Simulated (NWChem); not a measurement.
|  | SMILES | formula | geometry optimised at |
|---|---|---|---|
| A | C#CB(C)O | C3H5BO | PBE0/def2-SVP |
| B | Oc1ccsc1F | C4H3FOS | PBE0/def2-SVP |
| C | COBN=C=O | C2H4BNO2 | PBE0/def2-SVP |
| D | CB(O)OC#N | C2H4BNO2 | PBE0/def2-SVP |

### Question
Rank by dipole moment, lowest first, as NWChem gives it at PBE/def2-SVP. Flexible species stand in one conformer each, which need not be the lowest.

### Answer
B (0.13 D), A (1.37 D), D (2.75 D), C (3.03 D)
